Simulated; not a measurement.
Neutral roentgenium, configuration [Rn] 5f14 6d10 7s1 (a chosen configuration; the ground configuration is not known).

Calculated with a radial shooting solver on a logarithmic mesh with Libxc functionals: scalar-relativistic Kohn-Sham, SOGGA, spin-polarised, spherical densities, finite nucleus; open shells are filled with parallel spins first (spin-orbit coupling, left out, can overturn this in heavy ions); Fermi nuclear charge, rms radius 6.05 fm (estimated from 0.836 A^(1/3) + 0.57 fm).

Energy parts (hartree):
total: -45770.0927
kinetic: 60080.7945
electron-nucleus: -121562.8249
Hartree: 16371.9689
exchange-correlation: -660.0312

Orbitals (lengths in bohr, moments of r in powers of bohr; r(90%) holds 90 % of the orbital's charge):
orbital  occ.  eigenvalue (hartree)  r(90%)
1s up       1             -6887.616  0.0190
1s down     1             -6887.615  0.0190
2s up       1             -1395.554  0.0663
2s down     1             -1395.554  0.0663
2p up       3             -1055.759  0.0692
2p down     3             -1055.759  0.0692
3s up       1             -372.7965   0.161
3s down     1             -372.7962   0.161
3p up       3             -282.0198   0.178
3p down     3             -282.0196   0.178
3d up       5             -225.7386   0.169
3d down     5             -225.7384   0.169
4s up       1             -105.6423   0.333
4s down     1             -105.6420   0.333
4p up       3             -76.25722   0.376
4p down     3             -76.25682   0.376
4d up       5             -54.84228   0.397
4d down     5             -54.84185   0.397
4f up       7             -34.79926   0.390
4f down     7             -34.79887   0.390
5s up       1             -26.92048   0.649
5s down     1             -26.92000   0.649
5p up       3             -17.16579   0.754
5p down     3             -17.16518   0.754
5d up       5              -9.41113   0.868
5d down     5              -9.41025   0.868
5f up       7              -2.31433    1.10
5f down     7              -2.31327    1.10
6s up       1              -4.62288    1.34
6s down     1              -4.62191    1.34
6p up       3              -2.06060    1.72
6p down     3              -2.05789    1.71
6d up       5              -0.23790    2.89
6d down     5              -0.22351    2.86
7s up       1              -0.31460    3.78
7s down     0              -0.29056    3.81

The highest occupied level is 6d down at -6.082 eV. The configuration is held as typed, so some empty levels lie below it. The density falls to 0.001 e/bohr^3 at r = 4.34 bohr.

The run behind this took 0.42 s of wall time on one thread (processor not recorded).
